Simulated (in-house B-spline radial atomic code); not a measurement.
Ionisation energies along the 30-electron series, configuration [Ar] 3d10 4s2, as differences of self-consistent energies. Dirac energy differences include first-order Breit, QED and recoil terms. NIST's values go from ground level to ground level; the uncertainty of those that are theory runs from under 0.1 % in few-electron ions to several per cent in heavy many-electron ones. Computed with a B-spline radial code for spherical atoms: Dirac-Hartree-Fock, average of the configuration, finite nuclei.

For ions that NIST doesn't list, the configuration is carried over from the isoelectronic series.

```json
{"ion": "Db75+", "configuration after": "[Ar] 3d10 4s1", "ionisation energy (eV)": "6654.5", "IE/(q+1)² (eV)": "1.1521", "-ε less Coulomb ΔSCF (eV)": "0.41333", "Breit and QED recoil part (eV)": "-15.175", "tabulated value (eV)": "6650", "computed minus tabulated (eV)": "4"}
{"ion": "Sg76+", "configuration after": "[Ar] 3d10 4s1", "ionisation energy (eV)": "6843.8", "IE/(q+1)² (eV)": "1.1543", "-ε less Coulomb ΔSCF (eV)": "0.42067", "Breit and QED recoil part (eV)": "-15.837", "tabulated value (eV)": "6840", "computed minus tabulated (eV)": "4"}
{"ion": "Bh77+", "configuration after": "[Ar] 3d10 4s1", "ionisation energy (eV)": "7037.2", "IE/(q+1)² (eV)": "1.1567", "-ε less Coulomb ΔSCF (eV)": "0.4283", "Breit and QED recoil part (eV)": "-16.522", "tabulated value (eV)": "7040", "computed minus tabulated (eV)": "-3"}
{"ion": "Hs78+", "configuration after": "[Ar] 3d10 4s1", "ionisation energy (eV)": "7234.6", "IE/(q+1)² (eV)": "1.1592", "-ε less Coulomb ΔSCF (eV)": "0.43626", "Breit and QED recoil part (eV)": "-17.231", "tabulated value (eV)": "7230", "computed minus tabulated (eV)": "5"}
{"ion": "Mt79+", "configuration after": "[Ar] 3d10 4s1", "ionisation energy (eV)": "7435.9", "IE/(q+1)² (eV)": "1.1619", "-ε less Coulomb ΔSCF (eV)": "0.44449", "Breit and QED recoil part (eV)": "-17.958", "tabulated value (eV)": "7430", "computed minus tabulated (eV)": "6"}
{"ion": "Ds80+", "configuration after": "[Ar] 3d10 4s1", "ionisation energy (eV)": "7641.6", "IE/(q+1)² (eV)": "1.1647", "-ε less Coulomb ΔSCF (eV)": "0.45308", "Breit and QED recoil part (eV)": "-18.71", "tabulated value (eV)": "7640", "computed minus tabulated (eV)": "2"}
{"ion": "Rg81+", "configuration after": "[Ar] 3d10 4s1", "ionisation energy (eV)": "7851.8", "IE/(q+1)² (eV)": "1.1677", "-ε less Coulomb ΔSCF (eV)": "0.46207", "Breit and QED recoil part (eV)": "-19.489", "tabulated value (eV)": "-", "computed minus tabulated (eV)": "-"}
{"ion": "Cn82+", "configuration after": "[Ar] 3d10 4s1", "ionisation energy (eV)": "8066.3", "IE/(q+1)² (eV)": "1.1709", "-ε less Coulomb ΔSCF (eV)": "0.47143", "Breit and QED recoil part (eV)": "-20.29", "tabulated value (eV)": "-", "computed minus tabulated (eV)": "-"}
{"ion": "Fl84+", "configuration after": "[Ar] 3d10 4s1", "ionisation energy (eV)": "8509.6", "IE/(q+1)² (eV)": "1.1778", "-ε less Coulomb ΔSCF (eV)": "0.49138", "Breit and QED recoil part (eV)": "-21.961", "tabulated value (eV)": "-", "computed minus tabulated (eV)": "-"}
{"ion": "Mc85+", "configuration after": "[Ar] 3d10 4s1", "ionisation energy (eV)": "8738.6", "IE/(q+1)² (eV)": "1.1815", "-ε less Coulomb ΔSCF (eV)": "0.50206", "Breit and QED recoil part (eV)": "-22.834", "tabulated value (eV)": "-", "computed minus tabulated (eV)": "-"}
{"ion": "Lv86+", "configuration after": "[Ar] 3d10 4s1", "ionisation energy (eV)": "8972.5", "IE/(q+1)² (eV)": "1.1854", "-ε less Coulomb ΔSCF (eV)": "0.51318", "Breit and QED recoil part (eV)": "-23.725", "tabulated value (eV)": "-", "computed minus tabulated (eV)": "-"}
{"ion": "Ts87+", "configuration after": "[Ar] 3d10 4s1", "ionisation energy (eV)": "9211.8", "IE/(q+1)² (eV)": "1.1895", "-ε less Coulomb ΔSCF (eV)": "0.52483", "Breit and QED recoil part (eV)": "-24.64", "tabulated value (eV)": "-", "computed minus tabulated (eV)": "-"}
{"ion": "Og88+", "configuration after": "[Ar] 3d10 4s1", "ionisation energy (eV)": "9456.5", "IE/(q+1)² (eV)": "1.1939", "-ε less Coulomb ΔSCF (eV)": "0.53702", "Breit and QED recoil part (eV)": "-25.574", "tabulated value (eV)": "-", "computed minus tabulated (eV)": "-"}
```

Time and hardware: 26 timed runs behind this took 0.34 to 0.89 s of wall time each (median 0.53 s), on one thread (processor not recorded).
